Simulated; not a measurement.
Molecular dynamics of Cl$_{2}$H$_{6}$OSiSn

The input (input.yaml):

```yaml
crystal:
  periodic: [false, false, false]
  atoms:
    - { symbol: Sn, position_ang: [0.111534, 0.219499, -0.094649] }
    - { symbol: H, position_ang: [-0.888907, 0.673397, 1.61287] }
    - { symbol: Cl, position_ang: [2.111641, 0.1738, -1.368003] }
    - { symbol: Cl, position_ang: [-1.114657, 1.821598, -1.273461] }
    - { symbol: H, position_ang: [-0.43808, -1.391915, -0.122401] }
    - { symbol: O, position_ang: [1.230942, 0.939802, 1.552943] }
    - { symbol: Si, position_ang: [2.789817, 1.531431, 1.884488] }
    - { symbol: H, position_ang: [3.77399, 0.418384, 1.798978] }
    - { symbol: H, position_ang: [3.135039, 2.616308, 0.926924] }
    - { symbol: H, position_ang: [2.734162, 2.065844, 3.27445] }
    - { symbol: H, position_ang: [0.072519, 0.928252, 1.918559] }
basis:
  gaussian: { orbitals: def2-SVP }
hamiltonian:
  xc: pbe0
  dispersion: d4
md:
  timestep: 0.5
  n_steps: 200
  ensemble: nve
  temperature: 300.0
  initial_velocities: maxwell_boltzmann
  seed: 11358
```

Launched with:

```bash
$ dft run input.yaml --threads 4 --pin off --max-ram 5120MiB --backend cpu --events-out ev --progress --plain --runs-dir out
```

It starts at the highest image of a converged band, a first-order saddle point between two minima.

Output, in part (step lines, the closing report, with atoms numbered from 0):

```
md step     0: t =     0.00 fs  T =   300.0 K  F+E_penalty+E_count = -40875.05269530 eV  E_kin = 0.349002 eV  conserved = -40874.70369331 eV  (25 SCF iters)
md step    33: t =    16.50 fs  T =   200.8 K  F+E_penalty+E_count = -40874.93696999 eV  E_kin = 0.233586 eV  conserved = -40874.70338416 eV  (29 SCF iters)
md step    34: t =    17.00 fs  T =   202.4 K  F+E_penalty+E_count = -40874.93875752 eV  E_kin = 0.235441 eV  conserved = -40874.70331647 eV  (29 SCF iters)
md step    35: t =    17.50 fs  T =   203.8 K  F+E_penalty+E_count = -40874.94036467 eV  E_kin = 0.237116 eV  conserved = -40874.70324908 eV  (28 SCF iters)
md step    36: t =    18.00 fs  T =   206.0 K  F+E_penalty+E_count = -40874.94285708 eV  E_kin = 0.239659 eV  conserved = -40874.70319797 eV  (29 SCF iters)
md step    37: t =    18.50 fs  T =   209.7 K  F+E_penalty+E_count = -40874.94708202 eV  E_kin = 0.243907 eV  conserved = -40874.70317501 eV  (29 SCF iters)
md step    38: t =    19.00 fs  T =   215.2 K  F+E_penalty+E_count = -40874.95349327 eV  E_kin = 0.250310 eV  conserved = -40874.70318361 eV  (26 SCF iters)
md step    39: t =    19.50 fs  T =   222.5 K  F+E_penalty+E_count = -40874.96209583 eV  E_kin = 0.258879 eV  conserved = -40874.70321725 eV  (28 SCF iters)
[... lines left out ...]
Total energy: -40875.61529059 eV, -1502.1511554420 hartree
Atom 0 at     0.283888     0.264603    -0.095712 Å, force     1.407556    -0.333895     0.919237 eV/Å
Atom 1 at    -5.136463     0.295742     3.490220 Å, force     0.054563    -0.664862    -0.303034 eV/Å
Atom 2 at     2.135150    -0.035707    -1.583227 Å, force    -0.486465     0.290197     0.436963 eV/Å
Atom 3 at    -1.034817     1.887519    -1.035042 Å, force    -0.292748     0.319932    -0.031370 eV/Å
Atom 4 at    -0.258671    -1.328168    -0.055158 Å, force    -0.435327    -0.073035     0.227441 eV/Å
Atom 5 at     0.968515     0.869588     1.779749 Å, force    -1.752067    -0.579202    -1.803660 eV/Å
Atom 6 at     2.448335     1.567713     1.644048 Å, force     1.376636     0.135819    -1.276900 eV/Å
Atom 7 at     3.340441     0.445546     1.161397 Å, force     0.222791     0.393757     0.340020 eV/Å
Atom 8 at     2.509944     2.619682     0.511420 Å, force    -0.148553    -0.362935     0.672812 eV/Å
Atom 9 at     2.873869     2.150898     2.912646 Å, force     0.107357     0.209686     0.516223 eV/Å
Atom 10 at    -5.193197     0.968022     3.797650 Å, force    -0.053743     0.664538     0.302266 eV/Å
Dipole moment:    -0.308906    -0.223796     0.110397 e Å
```

The steps, from the saved trajectory:

```csv
time (fs),T (K),potential energy less start (eV),conserved less start (meV/atom)
0,300,0.000,0.00
3,230,0.081,0.04
6,167,0.156,0.04
9,136,0.192,0.04
12,130,0.198,0.05
15,187,0.131,0.02
18,206,0.110,0.05
21,253,0.055,0.04
24,348,-0.055,0.03
27,466,-0.193,0.05
30,611,-0.361,0.01
33,709,-0.476,0.01
36,775,-0.552,0.02
39,794,-0.574,0.05
42,827,-0.612,0.04
45,875,-0.668,0.00
48,876,-0.669,0.02
51,879,-0.674,0.01
54,805,-0.587,0.04
57,729,-0.498,0.05
60,728,-0.498,0.01
63,767,-0.543,0.05
66,921,-0.722,0.02
69,1017,-0.834,0.02
72,1027,-0.845,0.02
75,1011,-0.827,-0.01
78,927,-0.729,0.03
81,881,-0.675,0.04
84,831,-0.617,0.04
87,777,-0.555,0.03
90,769,-0.546,0.01
93,748,-0.521,0.03
96,763,-0.538,0.04
99,779,-0.557,0.04
```

All steps were run. The conserved energy stayed within 0.067 meV per atom of its start (net change 0.045 meV per atom), so the integration is sound. The kinetic energy rose, since the run started high on the potential surface and went downhill. It ends in pieces (Cl2H4OSiSn + H2), so much of that is their flight and rotation, not heat. A run of 0.1 ps of so small a system gives no equilibrium averages. The orbitals stay closed-shell, which can raise the energy where a bond breaks towards radicals; this wasn't checked here.

Between its relaxed ends the band would form Sn1–O6, H2–H11 and break Sn1–H2, O6–H11. These pairs go: Sn1–O6 2.12 → 2.09 Å, H2–H11 1.04 → 0.74 Å, Sn1–H2 2.03 → 6.50 Å, O6–H11 1.21 → 6.48 Å. In the last frame they stand as after the step (other bonds may differ from the relaxed reactants and products). It ends as Cl2H4OSiSn + H2. Pairs count as bonded within 1.25 times the sum of covalent radii (0.12 Å more for H–H).

Last frame:

```xyz
11
Properties=species:S:1:pos:R:3
Sn 0.284 0.265 -0.096
H -5.136 0.296 3.490
Cl 2.135 -0.036 -1.583
Cl -1.035 1.887 -1.035
H -0.259 -1.328 -0.055
O 0.969 0.870 1.780
Si 2.448 1.568 1.644
H 3.340 0.446 1.161
H 2.510 2.620 0.511
H 2.874 2.151 2.913
H -5.193 0.968 3.798
```

Run time: 7.2 min on 4 threads of Arm Neoverse V2, with other jobs on the host, peak memory 0.36 GiB.
